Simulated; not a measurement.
Ionisation ladder of copper, from Cu I to Cu XXII. Each ion is in the ground configuration listed by NIST, and IE = E(next ion) - E(this ion). All-electron calculation, Dirac Kohn-Sham, exchange-only PBE, spin-unpolarised, spherical densities, finite nucleus; open shells fill j = l - 1/2 first; Fermi nuclear charge, rms radius 3.8823 fm. Program: a radial shooting solver on a logarithmic mesh with Libxc functionals.

| species | configuration | E (hartree) | IE, Delta-SCF (eV) | -e(HOMO) (eV) | HOMO | <r> HOMO (bohr) | IE, NIST (eV) | kind | error (eV) |
|---|---|---|---|---|---|---|---|---|---|
| Cu I | [Ar] 3d10 4s1 | -1653.55564 | 7.678 | 4.090 | 4s1/2 | 3.02 | 7.726 | exp. | -0.048 |
| Cu II | [Ar] 3d10 | -1653.27347 | 20.249 | 12.697 | 3d5/2 | 1.03 | 20.292 | exp. | -0.044 |
| Cu III | [Ar] 3d9 | -1652.52935 | 37.736 | 28.433 | 3d5/2 | 0.932 | 36.84 | exp. | +0.895 |
| Cu IV | [Ar] 3d8 | -1651.14258 | 58.272 | 47.542 | 3d5/2 | 0.863 | 57.38 | semi-emp. | +0.892 |
| Cu V | [Ar] 3d7 | -1649.00112 | 81.392 | 69.430 | 3d5/2 | 0.810 | 80 | semi-emp. | +1.592 |
| Cu VI | [Ar] 3d6 | -1646.01002 | 106.80 | 93.734 | 3d5/2 | 0.768 | 103 | semi-emp. | +3.8 |
| Cu VII | [Ar] 3d5 | -1642.08515 | 134.30 | 120.22 | 3d5/2 | 0.732 | 139 | semi-emp. | -4.7 |
| Cu VIII | [Ar] 3d4 | -1637.14964 | 164.25 | 149.17 | 3d3/2 | 0.698 | 166 | theory | -1.7 |
| Cu IX | [Ar] 3d3 | -1631.11345 | 195.63 | 179.64 | 3d3/2 | 0.671 | 198 | theory | -2.4 |
| Cu X | [Ar] 3d2 | -1623.92404 | 228.79 | 211.92 | 3d3/2 | 0.647 | 232.2 | semi-emp. | -3.4 |
| Cu XI | [Ar] 3d1 | -1615.51634 | 263.64 | 245.93 | 3d3/2 | 0.626 | 265.3 | exp. | -1.7 |
| Cu XII | [Ar] | -1605.82779 | 366.04 | 348.68 | 3p3/2 | 0.640 | 367 | semi-emp. | -1.0 |
| Cu XIII | [Ne] 3s2 3p5 | -1592.37597 | 401.33 | 383.55 | 3p3/2 | 0.629 | 401.0 | semi-emp. | +0.3 |
| Cu XIV | [Ne] 3s2 3p4 | -1577.62733 | 437.42 | 419.25 | 3p3/2 | 0.618 | 436 | semi-emp. | +1.4 |
| Cu XV | [Ne] 3s2 3p3 | -1561.55259 | 474.24 | 455.71 | 3p3/2 | 0.608 | 483 | semi-emp. | -8.9 |
| Cu XVI | [Ne] 3s2 3p2 | -1544.12472 | 516.13 | 497.12 | 3p1/2 | 0.593 | 519 | semi-emp. | -2.6 |
| Cu XVII | [Ne] 3s2 3p1 | -1525.15723 | 554.51 | 535.24 | 3p1/2 | 0.584 | 553 | semi-emp. | +1.7 |
| Cu XVIII | [Ne] 3s2 | -1504.77935 | 632.89 | 614.04 | 3s1/2 | 0.589 | 633 | semi-emp. | +0.4 |
| Cu XIX | [Ne] 3s1 | -1481.52113 | 670.92 | 651.78 | 3s1/2 | 0.582 | 670.61 | semi-emp. | +0.3 |
| Cu XX | [Ne] | -1456.86523 | 1690.2 | 1634.4 | 2p3/2 | 0.203 | 1691 | semi-emp. | -0.3 |
| Cu XXI | [He] 2s2 2p5 | -1394.74987 | 1803.5 | 1746.5 | 2p3/2 | 0.200 | 1800 | semi-emp. | +3.5 |
| Cu XXII | [He] 2s2 2p4 | -1328.47193 | 1919.2 | 1861.0 | 2p3/2 | 0.196 | 1918 | semi-emp. | +1.2 |

Reference values: NIST Atomic Spectra Database (exp. = measured, semi-emp. = semi-empirical, theory = theoretical value adopted there). Errors are taken from the NIST values before rounding. The ionisation energy per charge of the ion left behind rises most, in proportion, at Cu XX ([Ne]), from 35.312 to 84.512 eV. Against the entries that are not theoretical the mean signed error is +0.1 % and the largest +3.7 %. Spin polarisation and multiplet splitting are left out, so open shells lie too high by an amount that depends on their filling.

Beside tabulated values, note that spin-unpolarised runs miss the spin-polarisation part of the exchange energy of open shells.

Run times: 23 timed runs behind this took 0.03 to 2.8 s of wall time each (median 0.06 s), on one thread (processor not recorded).
